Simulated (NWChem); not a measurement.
```json
[
 {"": "A", "SMILES": "C1=COC1", "formula": "C3H4O", "geometry optimised at": "PBE-D3(BJ)/def2-SVP"},
 {"": "B", "SMILES": "C[Te]N", "formula": "CH5NTe", "geometry optimised at": "PBE0/def2-SVP"},
 {"": "C", "SMILES": "[OH][Ge][Br]", "formula": "GeHOBr, singlet", "geometry optimised at": "PBE0/def2-SVP"},
 {"": "D", "SMILES": "[OH][GeH2][C](O)=O", "formula": "CH4GeO3", "geometry optimised at": "B3LYP/6-31G* (spherical d)"}
]
```

Q: Rank by dipole moment, lowest first, as NWChem gives it at B3LYP/def2-TZVP; def2 core potentials past Kr. Flexible species stand in one conformer each, which need not be the lowest.

A: A (1.29 D), B (2.04 D), D (2.50 D), C (3.30 D)
